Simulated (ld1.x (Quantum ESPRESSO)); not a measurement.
Building the PAW potential for Pa (PBE, scalar-relativistic).

The input file (ld1.x (Quantum ESPRESSO) 7.5):

```
&input
   title='Pa', zed=91., rel=1, dft='PBE', iswitch=3,
   config='[Rn] 5f2 6d1 7s1 7p1',
   nld=4, rlderiv=4.60, eminld=-5.0, emaxld=5.0, deld=0.02
 /
 &inputp
   pseudotype=3, lpaw=.true., tm=.true., lloc=-1, rcloc=2.30,
   nlcc=.true., new_core_ps=.true.,
   which_augfun='BESSEL', rmatch_augfun=1.20,
   file_pseudopw='Pa.UPF', file_wfcaegen='ae.wfc', file_wfcncgen='nc.wfc', file_beta='beta', file_chi='chi', file_wfcusgen='us.wfc'
 /
8
6S  1  0   2.00   0.00  1.90  2.20  0.0
7S  2  0   1.00   0.00  1.90  2.20  0.0
6P  2  1   6.00   0.00  3.15  4.00  0.0
7P  3  1   1.00   0.00  3.15  4.00  0.0
6D  3  2   1.00   0.00  3.80  4.25  0.0
6D  3  2   0.00   2.25  3.80  4.25  0.0
5F  4  3   2.00   0.00  1.55  2.00  0.0
5F  4  3   0.00   1.60  1.55  2.00  0.0
 &test
   configts(1)='5f2 6s2 6p6 6d1 7s1 7p1'
 /
```

Command:

```bash
ld1.x < Pa.in > Pa.out
```

Output (shortened: banner, matrices, multipoles, cross overlaps and the repeated all-electron block are left out):

```
Program LD1 v.7.5
     --------------------------- All-electron run ----------------------------

     Pa
     scalar relativistic calculation

     atomic number is 91.00
     dft =PBE   lsd =0 sic =0 latt =0  beta=0.20 tr2=1.0E-14
     Exchange-correlation= PBE
                           (   1   4   3   4   0   0   0)
     mesh =1291 r(mesh) = 100.90107 a.u. xmin = -7.00 dx = 0.01250
     1 Ry =  13.60569312 eV, c = 137.03599908

     n l     nl                  e(Ry)          e(Ha)          e(eV)
     1 0     1S 1( 2.00)     -8309.4672     -4154.7336   -113056.0601
     2 0     2S 1( 2.00)     -1547.2067      -773.6033    -21050.8194
     2 1     2P 1( 6.00)     -1289.3138      -644.6569    -17542.0081
     3 0     3S 1( 2.00)      -389.1915      -194.5957     -5295.2195
     3 1     3P 1( 6.00)      -317.4368      -158.7184     -4318.9475
     4 0     4S 1( 2.00)       -98.4976       -49.2488     -1340.1279
     4 1     4P 1( 6.00)       -75.0611       -37.5306     -1021.2584
     3 2     3D 1(10.00)      -254.3523      -127.1761     -3460.6393
     5 0     5S 1( 2.00)       -21.7544       -10.8772      -295.9839
     5 1     5P 1( 6.00)       -14.5712        -7.2856      -198.2519
     4 2     4D 1(10.00)       -51.1817       -25.5908      -696.3620
     6 0     6S 1( 2.00)        -3.4569        -1.7284       -47.0331
     5 2     5D 1(10.00)        -6.9413        -3.4707       -94.4417
     4 3     4F 1(14.00)       -25.7401       -12.8701      -350.2119
     6 1     6P 1( 6.00)        -1.7450        -0.8725       -23.7426
     5 3     5F 1( 2.00)        -0.2691        -0.1345        -3.6612
     6 2     6D 1( 1.00)        -0.2493        -0.1247        -3.3922
     7 0     7S 1( 1.00)        -0.3656        -0.1828        -4.9747
     7 1     7P 1( 1.00)        -0.1316        -0.0658        -1.7900

     final scf error:  7.9E-15 reached in  39 iterations

     Etot =  -54411.605418 Ry,  -27205.802709 Ha, -740307.605649 eV

     Ekin =   63786.681587 Ry,   31893.340793 Ha,  867862.015006 eV
     Encl = -137556.426960 Ry,  -68778.213480 Ha,-1871550.532315 eV
     Eh   =   20283.398691 Ry,   10141.699346 Ha,  275969.698082 eV
     Exc  =    -925.258736 Ry,    -462.629368 Ha,  -12588.786422 eV

     normalization and overlap integrals

     s(1S/1S) =  1.000000  <r> =   0.0139  <r2> =    0.0003  r(max) =   0.0082
     s(2S/2S) =  1.000000  <r> =   0.0582  <r2> =    0.0040  r(max) =   0.0492
     s(2P/2P) =  1.000000  <r> =   0.0541  <r2> =    0.0036  r(max) =   0.0419
     s(3S/3S) =  1.000000  <r> =   0.1502  <r2> =    0.0258  r(max) =   0.1390
     s(3P/3P) =  1.000000  <r> =   0.1543  <r2> =    0.0276  r(max) =   0.1407
     s(4S/4S) =  1.000000  <r> =   0.3258  <r2> =    0.1197  r(max) =   0.3093
     s(4P/4P) =  1.000000  <r> =   0.3506  <r2> =    0.1395  r(max) =   0.3293
     s(3D/3D) =  1.000000  <r> =   0.1403  <r2> =    0.0230  r(max) =   0.1152
     s(5S/5S) =  1.000000  <r> =   0.6818  <r2> =    0.5194  r(max) =   0.6467
     s(5P/5P) =  1.000000  <r> =   0.7680  <r2> =    0.6617  r(max) =   0.7147
     s(4D/4D) =  1.000000  <r> =   0.3642  <r2> =    0.1526  r(max) =   0.3334
     s(6S/6S) =  1.000000  <r> =   1.5089  <r2> =    2.5422  r(max) =   1.3863
     s(5D/5D) =  1.000000  <r> =   0.9067  <r2> =    0.9338  r(max) =   0.8201
     s(4F/4F) =  1.000000  <r> =   0.3622  <r2> =    0.1539  r(max) =   0.2906
     s(6P/6P) =  1.000000  <r> =   1.8591  <r2> =    3.8879  r(max) =   1.6514
     s(5F/5F) =  1.000000  <r> =   1.5911  <r2> =    3.2302  r(max) =   1.1070
     s(6D/6D) =  1.000000  <r> =   3.1972  <r2> =   12.1444  r(max) =   2.4330
     s(7S/7S) =  1.000000  <r> =   4.0551  <r2> =   18.5515  r(max) =   3.4961
     s(7P/7P) =  1.000000  <r> =   5.8562  <r2> =   39.0438  r(max) =   4.9612

     ------------------------ End of All-electron run ------------------------

     --------------------- Generating PAW atomic setup --------------------

      Generating local potential from pseudized AE potential:
      Matching radius rcloc =   2.3000

      Local pseudo, rcloc= 2.314 Estimated cut-off energy=     4.68 Ry

      Computing core charge for nlcc:

       r > 1.18 : true rho core
      Core charge pseudized with two Bessel functions
      Integrated core pseudo-charge :  26.83
      Wfc-us  6S rcutus= 2.202  Estimated cut-off energy=    11.23 Ry
      Wfc-us  7S rcutus= 2.202  Estimated cut-off energy=    21.91 Ry
      Wfc-us  6P rcutus= 4.011  Estimated cut-off energy=     5.66 Ry
      Wfc-us  7P rcutus= 4.011  Estimated cut-off energy=     4.40 Ry
      Wfc-us  6D rcutus= 4.217  Estimated cut-off energy=     6.59 Ry
      Wfc-us  6D rcutus= 4.217  Estimated cut-off energy=     8.41 Ry
      Wfc-us  5F rcutus= 1.992  Estimated cut-off energy=    39.87 Ry
      Wfc-us  5F rcutus= 1.992  Estimated cut-off energy=    66.17 Ry

     Required augmentation: BESSEL   radius:    1.200000
     Suggested rho cutoff for augmentation: 105.91 Ry

     Estimated PAW energy = -995.413698 Ryd

     ------------------- End of pseudopotential generation -------------------

     Computing logarithmic derivative in   4.57410

       Warning: n=3, l=1 expected 1 nodes, found 0
       Setting wfc to zero for this iteration
       (This warning will only be printed once per wavefunction)

       Zero norm: self consistency problem; state:  6 (l=  1, j=0.0)

       Warning: n=2, l=1 expected 0 nodes, found 1
       Setting wfc to zero for this iteration
       (This warning will only be printed once per wavefunction)

       Zero norm: self consistency problem; state:  6 (l=  1, j=0.0)

       Warning: n=3, l=2 expected 0 nodes, found 1
       Setting wfc to zero for this iteration
       (This warning will only be printed once per wavefunction)

       Warning: n=4, l=3 expected 0 nodes, found 1
       Setting wfc to zero for this iteration
       (This warning will only be printed once per wavefunction)

       Zero norm: self consistency problem; state:  1 (l=  3, j=0.0)

     [... 2 repeated lines left out ...]
       (This warning will only be printed once per wavefunction)

       Zero norm: self consistency problem; state:  4 (l=  2, j=0.0)
       Zero norm: self consistency problem; state:  6 (l=  1, j=0.0)
     Computing logarithmic derivative in   4.57410
     Computing the partial wave expansion
     R is outside the sphere for l=    0 j= 0.00
     R is outside the sphere for l=    0 j= 0.00
     R is outside the sphere for l=    1 j= 0.00
     R is outside the sphere for l=    1 j= 0.00
     R is outside the sphere for l=    2 j= 0.00
     R is outside the sphere for l=    2 j= 0.00
     R is outside the sphere for l=    3 j= 0.00
     R is outside the sphere for l=    3 j= 0.00

     ---------------------- Testing the pseudopotential ----------------------

     Pa
     scalar relativistic calculation

     atomic number is 91.00   valence charge is 13.00
     dft = SLA  PW   PBX  PBC   lsd =0 sic =0 latt =0  beta=0.20 tr2=1.0E-14
     mesh =1291 r(mesh) = 100.90107 xmin = -7.00 dx = 0.01250

     n l     nl             e AE (Ry)        e PS (Ry)    De AE-PS (Ry)
     4 3     5F   1( 2.00)       -0.26910       -0.43546        0.16637  !
     1 0     6S   1( 2.00)       -3.45687       -3.62446        0.16760  !
     2 1     6P   1( 6.00)       -1.74505       -1.91249        0.16745  !
     3 2     6D   1( 1.00)       -0.24932       -0.40555        0.15623  !
     2 0     7S   1( 1.00)       -0.36563       -0.50487        0.13924  !
     3 1     7P   1( 1.00)       -0.13156       -0.06675       -0.06482  !

     eps = 9.4E-15  iter = 47

     Etot =  -54411.605418 Ry,  -27205.802709 Ha, -740307.605649 eV
     Etotps =  -995.270630 Ry,    -497.635315 Ha,  -13541.346761 eV

     Ekin =     177.118233 Ry,      88.559117 Ha,    2409.816329 eV
     Encl =    -315.418287 Ry,    -157.709144 Ha,   -4291.484420 eV
     Ehrt =      68.183236 Ry,      34.091618 Ha,     927.680191 eV
     Ecxc =    -925.153812 Ry,    -462.576906 Ha,  -12587.358861 eV
     (Ecc =     -73.907147 Ry,     -36.953574 Ha,   -1005.557964 eV)

     ---------------------- End of pseudopotential test ----------------------
```

Generation and configuration tests took about 5.6 s on one core of a shared server CPU.
